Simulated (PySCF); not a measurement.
Two-component Hartree-Fock for Am⁶²⁺ (americium, charge +62)

Start: [Ar] 3d10 4s2 4p3; 4p1/2 filled at m_j = -1/2, +1/2; 4p3/2 filled at m_j = +3/2. Calculated with PySCF 2.14 in an uncontracted even-tempered set (16 s from 11 bohr⁻², ratio 2.8; 14 p from 15 bohr⁻², ratio 2.8; 8 d from 26 bohr⁻², ratio 2.8; 4 f from 61 bohr⁻², ratio 3): generalised Hartree-Fock with the X2C-1e Hamiltonian and a Gaussian nucleus; one run each with spin-orbit coupling (SO) switched off, then screened by Boettger's factors.

| spinor shell | electrons | ε, spin-free (eV) | ε, screened SO (eV) | weight of nominal j (screened SO) | rms radius, screened SO (bohr) |
| --- | --- | --- | --- | --- | --- |
| 1s1/2 | 2 | -129630.9 | -129523.8 | 1.000 | 0.0145 |
| 2s1/2 | 2 | -27776.7 | -27738.7 | 1.000 | 0.0588 |
| 2p1/2 | 2 | -23558.8 | -26902.1 | 1.000 | 0.0491 |
| 2p3/2 | 4 | -23558.8 | -22389.0 | 1.000 | 0.0590 |
| 3s1/2 | 2 | -9794.6 | -9778.8 | 1.000 | 0.149 |
| 3p1/2 | 2 | -8603.3 | -9413.8 | 1.000 | 0.141 |
| 3p3/2 | 4 | -8603.3 | -8304.9 | 1.000 | 0.159 |
| 3d3/2 | 4 | -7631.8 | -7757.0 | 1.000 | 0.137 |
| 4s1/2 | 2 | -4695.7 | -4690.5 | 1.000 | 0.310 |
| 4p1/2 | 2 | -4295.8 | -4550.5 | 1.000 | 0.298 |
| 4p3/2 | 1 | -4295.8 | -4185.9 | 1.000 | 0.317 |

Task: Where does 3d5/2 lie, and what is the 3d spin-orbit splitting (screened SO)?

Result: At -7533.4 eV, 223.65 eV above 3d3/2.

| quantity | spin-free | screened SO |
| --- | --- | --- |
| E (hartree) | -27082.65408 | -27199.17864 |
| M_J | 3/2 | 3/2 |
| ⟨J²⟩ | 3.750 | 3.750 |
| ⟨L²⟩ | 0.000 | 2.757 |
| ⟨S²⟩ | 3.750 | 1.599 |

Each row is a mean over spinors that exchange with the open shell spreads.

Breit and QED terms are absent; they matter most for the inner s and p1/2 levels.

Densities and radii are taken from the X2C orbitals without a picture-change correction, which distorts them close to the nucleus.

Without spin-orbit coupling the j labels of p, d and f shells carry no meaning; the spin-free column gives the mean over the occupied spinors of each nl shell.

Run times: of two timed runs behind this, the shorter took 7.6 s of wall time and the longer 15 s, on one thread of AMD EPYC 7R13. The hosts were shared, so the times are rough. Work shared with other runs, such as the integrals, isn't counted.
